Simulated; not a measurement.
Removal energies from the livermorium ion Lv7+, [Rn] 5f14 6d9, by Delta-SCF beside the eigenvalue of the level emptied. All-electron calculation, scalar-relativistic Kohn-Sham, PBE, spin-polarised, spherical densities, finite nucleus; Fermi nuclear charge, rms radius of each element as measured or else 0.836 A^(1/3) + 0.57 fm. Program: a radial shooting solver on a logarithmic mesh with Libxc functionals. Open shells are filled with parallel spins first.

| removed from | final configuration | Delta-SCF (eV) | -eigenvalue (eV) |
|---|---|---|---|
| 6d | [Rn] 5f14 6d8 | 113.54 | 105.64 |
| 6p | [Hg] 5f14 6p5 6d9 | 185.80 | 176.56 |
| 5f | [Rn] 5f13 6d9 | 223.01 | 209.86 |
| 6s | [Xe] 4f14 5d10 5f14 6s1 6p6 6d9 | 284.87 | 274.30 |

Run times: 5 timed runs behind this took 0.29 to 0.31 s of wall time each (median 0.29 s), on one thread (processor not recorded).
